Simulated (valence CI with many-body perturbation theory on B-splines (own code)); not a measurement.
## Ds⁷⁰⁺: what the settings do

Computed by configuration interaction combined with many-body perturbation theory (CI+MBPT): four valence electrons over a frozen Dirac-Fock core [Kr], radial functions for each j: 6 s, 6 p, 5 d, 5 f, 1 g, with the one-electron correlation potential Σ1 (screened to all orders), the two-electron term Σ2, the three-electron term Σ3, Breit, model QED; selected single and double excitations, second order for the rest, scaled by the run's own slope (own B-spline code, finite nucleus).

The last digits are not significant, and no measured levels were compared; by estimate large intervals hold to a few tenths of a per cent, small ones and those within an open d or f shell to about a per cent. The list stops below the first excitations out of the core. Only levels of the ground parity were solved; by the run's estimate the other parity begins above the list, which can be wrong where configurations are misplaced.

The reference run has the lowest level (4d3/2^4) J=0 and an ionisation energy of 5303.10 eV. Its largest variational space holds 7070 state functions.

Levels are named by their leading jj configuration (3d3/2^4 stands for four electrons in 3d with j = 3/2), which in mixed levels can hold well under half, so a name can repeat and another be missing.

Changed runs:
A. scale of Σ1 1 → 0
B. core polarisation of operators on → off; scale of Σ2 1 → 0.5
C. highest l in the core sums 6 → 5; scale of Σ1 1 → 0.9
D. correlating orbitals by l 3 3 3 3 1 → 0 0 0 0 0 (bad on purpose)

Excitation energies of the reference run in cm⁻¹, and shifts in cm⁻¹:

```json
{"Level": "(4d3/2^3 4d5/2) J=1", "Reference": "1116730", "A": "-2389", "B": "-1193", "C": "-229", "D": "-777"}
{"Level": "(4d3/2^3 4d5/2) J=4", "Reference": "1185630", "A": "-2393", "B": "+479", "C": "-215", "D": "-186"}
{"Level": "(4d3/2^3 4d5/2) J=2", "Reference": "1208460", "A": "-2401", "B": "+93", "C": "-230", "D": "+314"}
{"Level": "(4d3/2^3 4d5/2) J=3", "Reference": "1223500", "A": "-2404", "B": "+654", "C": "-230", "D": "+322"}
{"Level": "Ionisation energy (eV)", "Reference": "5303.10", "A": "-3.30", "B": "-1.59", "C": "-0.28", "D": "-0.28"}
```

Cost: 5 timed runs behind this took 24 to 35 s of wall time each (median 33 s), on one thread of Arm Neoverse V1. The hosts were shared, so the times are rough.
